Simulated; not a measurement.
Excited configurations of the radium ion Ra+: one electron is placed in a higher orbital outside [Rn]. The ground configuration is [Rn] 7s1. Calculated with a radial shooting solver on a logarithmic mesh with Libxc functionals: Dirac Kohn-Sham, LDA (Slater exchange, Perdew-Wang correlation), spin-unpolarised, spherical densities, finite nucleus; open shells fill j = l - 1/2 first; Fermi nuclear charge, rms radius 5.7211 fm. Excitation = E - E(ground); binding = E(ion) - E, where the ion is the core of charge +2; n* = 2/sqrt(2 binding) in atomic units, and the quantum defect is n - n*.

[
 {"outer orbital": "5f5/2", "excitation (eV)": "5.486", "binding (eV)": "4.843", "n*": "3.352", "eigenvalue (eV)": "-2.371", "<r> (bohr)": "4.656"},
 {"outer orbital": "6d3/2", "excitation (eV)": "1.487", "binding (eV)": "8.842", "n*": "2.481", "eigenvalue (eV)": "-5.827", "<r> (bohr)": "3.581"},
 {"outer orbital": "6f5/2", "excitation (eV)": "7.032", "binding (eV)": "3.297", "n*": "4.063", "eigenvalue (eV)": "-2.391", "<r> (bohr)": "9.641"},
 {"outer orbital": "7p1/2", "excitation (eV)": "2.643", "binding (eV)": "7.686", "n*": "2.661", "eigenvalue (eV)": "-5.809", "<r> (bohr)": "5.168"},
 {"outer orbital": "7d3/2", "excitation (eV)": "6.007", "binding (eV)": "4.322", "n*": "3.548", "eigenvalue (eV)": "-3.279", "<r> (bohr)": "8.458"},
 {"outer orbital": "7f5/2", "excitation (eV)": "8.113", "binding (eV)": "2.216", "n*": "4.955", "eigenvalue (eV)": "-1.704", "<r> (bohr)": "16.16"}
]

The Delta-SCF ionisation energy is 10.329 eV (NIST Atomic Spectra Database: 10.147 eV, measured). Self-interaction in the functional shifts the binding energies and quantum defects, so they are the method's values and not measured ones. Spin polarisation and multiplet splitting are left out, so open shells lie too high by an amount that depends on their filling.

Beside tabulated values, note that spin-unpolarised runs miss the spin-polarisation part of the exchange energy of open shells.

Timing: 8 timed runs behind this took 0.19 to 0.27 s of wall time each (median 0.21 s), on one thread (processor not recorded).
